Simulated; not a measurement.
**Ligand exchange: GeH3Br + C3H7N → GeH3(NH2) + C3H5Br**

Species: GeH3Br `[GeH3][Br]`, singlet; C3H7N (allylamine) `C=CCN`, singlet; GeH3(NH2), singlet; C3H5Br (allyl bromide) `C=CCBr`, singlet. The partners trade Br for NH2: Ge–Br and C–NH2 bonds give way to Ge–NH2 and C–Br.

Shapes, held fixed at every level: PBE0-D4/def2-TZVP. Flexible molecules stand in one conformer, not always the lowest. Programs: an electronic-structure code. The zero-point and thermal change to 298 K, harmonic and unscaled (PBE0-D4/def2-TZVP), is -4.5 kJ/mol.

```
                level                    kind  ΔH(298 K) (kJ/mol)  less CCSD(T)/def2-TZVPP
        HF/def2-TZVPP            Hartree–Fock               +61.8                    +17.7
     SPW92/def2-TZVPP                     LDA               +49.6                     +5.5
    PBE-D4/def2-TZVPP                     GGA               +47.0                     +2.9
  BHLYP-D4/def2-TZVPP           global hybrid               +54.4                    +10.3
r2SCAN0-D4/def2-TZVPP           global hybrid               +52.9                     +8.8
   wB97X-V/def2-TZVPP  range-separated hybrid               +51.8                     +7.7
       MP2/def2-TZVPP     perturbation theory               +40.9                     -3.2
   CCSD(T)/def2-TZVPP   coupled cluster or CI               +44.1                      0.0
```

The highest level, CCSD(T)/def2-TZVPP, gives ΔH(298 K) = +44.1 kJ/mol; the levels span +40.9 to +61.8. The column of differences is taken from that level and isn't an error. No measured value is set beside it here. Relativity is left out for Br, Ge. Outer-core shells of Br, Ge are correlated, in sets that cover them unevenly.

Time and hardware: 28 timed runs behind this (inputs of 5 to 11 atoms) needed 0.4 to 86 s of wall time each (median 2.4 s), on 2 to 4 threads of Arm Neoverse V2 or Intel Xeon Platinum 8488C (where recorded). Of these: PBE-D4/def2-TZVPP single point (4 runs), 0.75 to 2 s each; PBE0-D4/def2-TZVP vibrational analysis (4 runs), 21 to 86 s each. Each time covers all that its run computed. Some hosts were shared, and the program was a development build.
